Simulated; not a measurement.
Values are calculated unless marked as measured or tabulated.
Zn4+, 26 electrons, occupied as [Ne] 3s1 3p6 3d9 (not the ground configuration).

Level of theory: non-relativistic Kohn-Sham, PBE, spin-polarised, spherical densities, point nucleus; open shells are filled with parallel spins first (a radial shooting solver on a logarithmic mesh with Libxc functionals).

Energy parts (hartree):
| part | energy |
|---|---|
| total | -1770.13941 |
| kinetic | 1769.00846 |
| electron-nucleus | -4176.31010 |
| Hartree | 705.84888 |
| exchange-correlation | -68.68664 |

Orbitals (lengths in bohr, moments of r in powers of bohr; <r^-3> diverges for s and p1/2):
orbital  occ.  eigenvalue (hartree)     <r^2>  <r^-3>
1s up       1             -348.3142  0.003499       -
1s down     1             -348.2885  0.003499       -
2s up       1             -44.19015   0.06220       -
2s down     1             -44.14008   0.06215       -
2p up       3             -39.25963   0.04881   756.5
2p down     3             -39.21640   0.04876   757.0
3s up       1              -7.09084    0.5325       -
3s down     0              -6.97683    0.5364       -
3p up       3              -5.50715    0.5721   101.7
3p down     3              -5.39769    0.5781   100.8
3d up       5              -2.79035    0.7255   11.44
3d down     4              -2.69333    0.7485   11.27

The highest occupied level is 3d down at -73.289 eV. The configuration is held as typed, so some empty levels lie below it. The spin density at the nucleus is 119.9 e/bohr^3 (1s 0.7, 2s -0.4, 3s 119.5), a Fermi contact field of 6.28e+03 T.

Cost: the run behind this needed 0.15 s (wall time) on one thread (processor not recorded).
